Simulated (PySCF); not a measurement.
Several structures and their simulated spectra, in scrambled order.

A. `C=C(C)P1CCC(=O)CC1`
B. SMILES Cc1oc(C(C)(C)C)cp1
C. SMILES CO[SiH2]/C(=C\F)[SiH2][SiH2]C
D. `C1C2([C@@H](OC(F)(F)F)OC2)CO1`

Spectrum 1. ¹³C{¹H} NMR (computed): δ 214.5 (C), 159.2 (C), 122.8 (CH2), 42.5 (CH2), 32.9 (CH2), 25.0 (CH3).

Spectrum 2. ¹³C{¹H} NMR (computed): δ 169.5 (CH), 107.6 (C), 53.7 (CH3), -9.7 (CH3).

Spectrum 3. ¹³C{¹H} NMR (computed): δ 130.6 (C), 109.4 (CH), 80.0 (CH2), 79.1 (CH2), 76.0 (CH2), 49.1 (C).

Spectrum 4. ¹³C{¹H} NMR (computed): δ 200.6 (C), 177.0 (C), 124.8 (CH), 36.5 (C), 32.8 (CH3), 21.6 (CH3).

All values are calculated (PySCF 2.14): structure optimised with GFN2-xTB, shieldings: GIAO PBE0/pcSseg-1. Rapidly exchanging positions averaged, non-relativistic Hamiltonian, no solvent model, one computed conformer.

δ = σ(ref) − σ, references computed at the same level: ¹³C against TMS. Splittings of carbon signals by F and P are missing where no couplings were computed. Shifts are as computed. Against solution values, carbons near 30 ppm lie about +3 ppm off and those near 130 ppm about +5 ppm. Of 1211 compounds with measured shifts, 218 miss one by over three times the rms of a fit or turn the order of signals round; such compounds aren't used in these exercises.

Match each spectrum to its structure.

Answers

1–A, 2–C, 3–D, 4–B.

- Spectrum 1 (A): 6 ¹³C signals; δC 214.5 is a ketone carbonyl carbon; δC 159.2 is a fully substituted alkene carbon.
- Spectrum 2 (C): 4 ¹³C signals; δC 107.6 is a fully substituted alkene carbon; δC 53.7 is a methyl carbon bonded to O.
- Spectrum 3 (D): 6 ¹³C signals; δC 130.6 is a CF3 carbon; δC 109.4 is an sp3 carbon bearing two oxygens.
- Spectrum 4 (B): 6 ¹³C signals; δC 36.5 is a quaternary sp3 carbon on an aromatic ring; δC 32.8 is a methyl carbon.

Cost: 4 timed runs behind this (PBE0/pcSseg-1 NMR shielding; inputs of 19 to 23 atoms) needed 56 to 76 s of wall time each, on one thread of Arm Neoverse V1 or Arm Neoverse V2. The hosts were shared, so the times are rough.
